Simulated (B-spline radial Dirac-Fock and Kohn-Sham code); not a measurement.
**Binding energies of Pa⁸³⁺ at several levels of theory**

System: protactinium as Pa⁸³⁺, configuration 1s2 2s2 2p4.

The density-functional columns are spherical, spin-unpolarised Dirac-Kohn-Sham results without Breit or QED terms: −ε is minus the orbital energy of the initial state and ΔSCF the difference of two total energies. The reference in the last column comes from multi-electron Dirac-Fock with separately optimised hole states, Breit and Lamb-shift corrections added in first order. All numbers are from a radial B-spline solver, in eV; a selection of levels is shown. For the 1s level of heavy atoms much of the gap between ΔSCF and the reference is the Breit and QED part, -659.2 eV here; for other levels the error of the functional can be larger.

```csv
level,LDA −ε,LDA ΔSCF,Dirac-Fock
K,122234.2,123069.5,122390.0
L1,29696.5,29904.1,29851.6
"L2,3",26648.9,26875.7,26808.0
```

Values without a named source are computed, but for edge energies of neutral atoms, which are taken from tables.
